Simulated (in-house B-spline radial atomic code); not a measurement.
Response and correlation along the 18-electron series, closed shell [Ne] 3s2 3p6; the second-order energy is extrapolated in partial waves. Computed with a B-spline radial code for spherical atoms: relativistic RPA and second-order many-body perturbation theory on Dirac-Hartree-Fock.

For ions that NIST doesn't list, the configuration is carried over from the isoelectronic series.

```tsv
ion	Z	dipole polarisability (bohr³)	quadrupole polarisability (bohr⁵)	ratio of RPA to uncoupled dipole	second order correlation energy (Eh)	C6 of two such ions (Eh bohr⁶)
No84+	102	0.00085831	5.7795e-06	0.99959	-1.2057	2.2401e-05
Lr85+	103	0.00081782	5.3359e-06	1.0007	-1.2089	2.0821e-05
Rf86+	104	0.00077947	4.929e-06	1.0018	-1.2123	1.9362e-05
Db87+	105	0.00074315	4.5558e-06	1.0029	-1.2159	1.8014e-05
Sg88+	106	0.00070874	4.2132e-06	1.004	-1.2198	1.6768e-05
Bh89+	107	0.00067612	3.8985e-06	1.0051	-1.2238	1.5616e-05
Hs90+	108	0.00064519	3.6093e-06	1.0062	-1.2282	1.4551e-05
Mt91+	109	0.00061586	3.3438e-06	1.0073	-1.2327	1.3564e-05
Ds92+	110	0.00058804	3.0995e-06	1.0084	-1.2375	1.265e-05
Rg93+	111	0.00056164	2.8744e-06	1.0094	-1.2428	1.1804e-05
Cn94+	112	0.00053658	2.6673e-06	1.0105	-1.2484	1.1019e-05
Fl96+	114	0.00049019	2.3008e-06	1.0125	-1.2607	9.6171e-06
Mc97+	115	0.00046874	2.1386e-06	1.0136	-1.2677	8.9908e-06
Lv98+	116	0.00044835	1.9891e-06	1.0146	-1.2751	8.4093e-06
Ts99+	117	0.00042898	1.8511e-06	1.0156	-1.2832	7.8693e-06
Og100+	118	0.00041057	1.7237e-06	1.0166	-1.292	7.3675e-06
```

Task: How fast does the dipole polarisability fall along the series?

Result: From 0.0008583 to 0.0004106 bohr³; a fit of its logarithm against log Z from Z = 102 to 118 has slope -5.06.

Cost: 16 timed runs behind this took 1.4 to 3 s of wall time each (median 1.9 s), on one thread (processor not recorded).
